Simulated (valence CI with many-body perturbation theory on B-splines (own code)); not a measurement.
## Forbidden lines of No⁹⁵⁺

Level of theory: relativistic CI+MBPT: five valence electrons over a frozen Dirac-Fock core [He], a basis of 11 s, 11 p, 10 d, 8 f, 5 g, 2 h functions for each j, with the one-electron correlation potential Σ1, the two-electron term Σ2, the three-electron term Σ3, Breit, model QED; selected CI, second order for the rest, scaled by the run's own slope (own B-spline code, finite nucleus).

No measured spectrum was set against this ion. As an estimate, large intervals hold to a few tenths of a per cent, small ones and those within an open d or f shell to about a per cent. Among the levels kept, up to 7100 cm⁻¹ of a level comes from second order outside the variational space, and about a tenth of that is noise between levels of different J, which matters for small intervals.

Lines 51 to 100 of 106 in falling wavelength, among levels below 30386 eV, chosen from the decays that carry over 1 % of a level's rate. Wavelengths and rates use the calculated energies. Electric multipoles are in the length gauge, E1 and E2 with the static RPA response of the core. S is in atomic units (e²a₀⁴ for E2 and M2, e²a₀⁶ for E3), for M1 in squared Bohr magnetons. Weak lines are less certain than strong ones. Lines between different terms over intervals too small for the method are left out, as are lines whose strength nearly cancels. The highest levels of a list are the least certain.

Levels are named by their leading jj configuration (3d3/2^4 stands for four electrons in 3d with j = 3/2), which in mixed levels can hold well under half, so a name can repeat and another be missing. Letters in brackets count levels of one name in rising energy.

```csv
λ vac (Å),Upper,Lower,Type,A (s⁻¹),S (a.u.)
0.7478,(2s^2 2p1/2 2p3/2 3p1/2) J=3/2 [b],(2s^2 2p1/2 2p3/2^2) J=5/2,E2,9.76e+12,8.15e-06
0.7478,(2s^2 2p1/2 2p3/2 3p1/2) J=3/2 [b],(2s^2 2p1/2 2p3/2^2) J=5/2,M1,3.04e+11,1.89e-02
0.7470,(2s^2 2p1/2 2p3/2 3p1/2) J=3/2 [b],(2s^2 2p1/2 2p3/2^2) J=3/2,E2,1.23e+12,1.02e-06
0.7470,(2s^2 2p1/2 2p3/2 3p1/2) J=3/2 [b],(2s^2 2p1/2 2p3/2^2) J=3/2,M1,8.57e+11,5.30e-02
0.7458,(2s^2 2p3/2^2 3p1/2) J=1/2,(2s^2 2p3/2^3) J=3/2,E2,9.22e+12,3.80e-06
0.7458,(2s^2 2p3/2^2 3p1/2) J=1/2,(2s^2 2p3/2^3) J=3/2,M1,9.32e+11,2.87e-02
0.6800,(2s 2p1/2^2 2p3/2 3p3/2) J=7/2,(2s 2p1/2^2 2p3/2^2) J=3/2,E2,6.83e+11,7.09e-07
0.6736,(2s 2p1/2^2 2p3/2 3p3/2) J=7/2,(2s 2p1/2^2 2p3/2^2) J=5/2,E2,6.50e+12,6.44e-06
0.6735,(2s^2 2p1/2 2p3/2 3p3/2) J=3/2 [b],(2s^2 2p1/2 2p3/2^2) J=1/2,E2,3.91e+12,1.93e-06
0.6733,(2s^2 2p1/2 2p3/2 3p3/2) J=5/2 [b],(2s^2 2p1/2 2p3/2^2) J=1/2,E2,3.71e+12,2.75e-06
0.6727,(2s 2p1/2^2 2p3/2 3p3/2) J=1/2 [b],(2s 2p1/2^2 2p3/2^2) J=3/2,E2,1.20e+13,2.95e-06
0.6722,(2s^2 2p1/2^2 3p3/2) J=3/2,(2s^2 2p1/2^2 2p3/2) J=3/2,E2,9.98e+12,4.89e-06
0.6719,(2s^2 2p1/2 2p3/2 3p3/2) J=5/2 [a],(2s^2 2p1/2 2p3/2^2) J=5/2,E2,1.58e+12,1.16e-06
0.6717,(2s^2 2p1/2 2p3/2 3p3/2) J=1/2 [a],(2s^2 2p1/2 2p3/2^2) J=5/2,E2,2.26e+12,5.53e-07
0.6716,(2s^2 2p1/2 2p3/2 3p3/2) J=3/2 [a],(2s^2 2p1/2 2p3/2^2) J=5/2,E2,5.41e+12,2.64e-06
0.6715,(2s^2 2p1/2 2p3/2 3p3/2) J=7/2,(2s^2 2p1/2 2p3/2^2) J=5/2,E2,7.18e+12,7.00e-06
0.6712,(2s^2 2p1/2 2p3/2 3p3/2) J=5/2 [a],(2s^2 2p1/2 2p3/2^2) J=3/2,E2,6.36e+12,4.64e-06
0.6711,(2s^2 2p1/2 2p3/2 3p3/2) J=1/2 [a],(2s^2 2p1/2 2p3/2^2) J=3/2,E2,5.83e+12,1.42e-06
0.6709,(2s^2 2p1/2 2p3/2 3p3/2) J=3/2 [a],(2s^2 2p1/2 2p3/2^2) J=3/2,E2,2.36e+12,1.15e-06
0.6709,(2s^2 2p1/2 2p3/2 3p3/2) J=7/2,(2s^2 2p1/2 2p3/2^2) J=3/2,E2,8.06e+11,7.82e-07
0.6683,(2s^2 2p1/2 2p3/2 3p3/2) J=1/2 [b],(2s^2 2p1/2 2p3/2^2) J=5/2,E2,1.31e+13,3.11e-06
0.6677,(2s^2 2p1/2 2p3/2 3p3/2) J=1/2 [b],(2s^2 2p1/2 2p3/2^2) J=3/2,E2,7.08e+12,1.68e-06
0.6533,(2s 2p1/2^2 2p3/2 3d5/2) J=9/2,(2s 2p1/2^2 2p3/2^2) J=5/2,M2,1.06e+12,1.13e-06
0.6533,(2s 2p1/2^2 2p3/2 3d5/2) J=9/2,(2s 2p1/2^2 2p3/2^2) J=5/2,E3,7.03e+10,1.13e-07
0.6511,(2s^2 2p1/2 2p3/2 3d5/2) J=9/2,(2s^2 2p1/2 2p3/2^2) J=5/2,M2,1.07e+12,1.11e-06
0.6511,(2s^2 2p1/2 2p3/2 3d5/2) J=9/2,(2s^2 2p1/2 2p3/2^2) J=5/2,E3,7.15e+10,1.13e-07
0.4969,(2s^2 2p1/2^2 4p3/2) J=3/2,(2s^2 2p1/2^2 2p3/2) J=3/2,E2,4.12e+12,4.46e-07
0.4930,(2s^2 2p1/2 2p3/2 3p3/2) J=5/2 [a],(2s^2 2p1/2^2 2p3/2) J=3/2,E2,2.05e+12,3.20e-07
0.4930,(2s^2 2p1/2 2p3/2 3p3/2) J=5/2 [a],(2s^2 2p1/2^2 2p3/2) J=3/2,M1,1.14e+12,3.03e-02
0.4930,(2s^2 2p1/2 2p3/2 3p3/2) J=1/2 [a],(2s^2 2p1/2^2 2p3/2) J=3/2,E2,4.52e+12,2.35e-07
0.4930,(2s^2 2p1/2 2p3/2 3p3/2) J=1/2 [a],(2s^2 2p1/2^2 2p3/2) J=3/2,M1,7.58e+11,6.73e-03
0.4929,(2s^2 2p1/2 2p3/2 3p3/2) J=3/2 [a],(2s^2 2p1/2^2 2p3/2) J=3/2,E2,8.77e+12,9.11e-07
0.4928,(2s^2 2p1/2 2p3/2 3p3/2) J=7/2,(2s^2 2p1/2^2 2p3/2) J=3/2,E2,1.15e+13,2.39e-06
0.4920,(2s^2 2p1/2 2p3/2 3p3/2) J=3/2 [b],(2s^2 2p1/2^2 2p3/2) J=3/2,E2,1.36e+12,1.40e-07
0.4920,(2s^2 2p1/2 2p3/2 3p3/2) J=3/2 [b],(2s^2 2p1/2^2 2p3/2) J=3/2,M1,1.20e+12,2.13e-02
0.4919,(2s^2 2p1/2 2p3/2 3p3/2) J=5/2 [b],(2s^2 2p1/2^2 2p3/2) J=3/2,E2,3.69e+12,5.70e-07
0.4918,(2s^2 2p1/2^2 4f5/2) J=5/2,(2s^2 2p1/2^2 2p3/2) J=3/2,E2,1.60e+13,2.46e-06
0.4911,(2s^2 2p1/2 2p3/2 3p3/2) J=1/2 [b],(2s^2 2p1/2^2 2p3/2) J=3/2,E2,5.60e+12,2.86e-07
0.4901,(2s^2 2p1/2^2 4f7/2) J=7/2,(2s^2 2p1/2^2 2p3/2) J=3/2,E2,4.36e+13,8.80e-06
0.4829,(2s 2p1/2^2 2p3/2 3p3/2) J=7/2,(2s^2 2p1/2^2 2p3/2) J=3/2,M2,8.65e+11,1.62e-07
0.4818,(2s^2 2p1/2 2p3/2 3d5/2) J=9/2,(2s^2 2p1/2^2 2p3/2) J=3/2,E3,2.66e+11,5.09e-08
0.4800,(2s 2p1/2^2 2p3/2 3d3/2) J=5/2 [a],(2s^2 2p1/2^2 2p3/2) J=3/2,E2,4.11e+13,5.61e-06
0.4798,(2s 2p1/2^2 2p3/2 3d3/2) J=7/2,(2s^2 2p1/2^2 2p3/2) J=3/2,E2,7.04e+13,1.28e-05
0.4798,(2s 2p1/2^2 2p3/2 3d3/2) J=3/2 [a],(2s^2 2p1/2^2 2p3/2) J=3/2,E2,1.44e+13,1.31e-06
0.4773,(2s 2p1/2^2 2p3/2 3d3/2) J=3/2 [b],(2s^2 2p1/2^2 2p3/2) J=3/2,E2,5.23e+13,4.63e-06
0.4772,(2s 2p1/2^2 2p3/2 3d3/2) J=5/2 [b],(2s^2 2p1/2^2 2p3/2) J=3/2,E2,3.54e+13,4.69e-06
0.4770,(2s 2p1/2^2 2p3/2 3d3/2) J=1/2 [b],(2s^2 2p1/2^2 2p3/2) J=3/2,E2,6.99e+13,3.08e-06
0.4718,(2s 2p1/2^2 2p3/2 3d5/2) J=5/2 [a],(2s^2 2p1/2^2 2p3/2) J=3/2,E2,6.12e+13,7.66e-06
0.4714,(2s 2p1/2^2 2p3/2 3d5/2) J=3/2 [a],(2s^2 2p1/2^2 2p3/2) J=3/2,E2,1.20e+14,1.00e-05
0.4709,(2s 2p1/2^2 2p3/2 3d5/2) J=1/2,(2s^2 2p1/2^2 2p3/2) J=3/2,E2,1.22e+14,5.05e-06
```

Cost: the run behind this took 2 min of wall time on one thread of Arm Neoverse V1. The host was shared, so the time is rough.
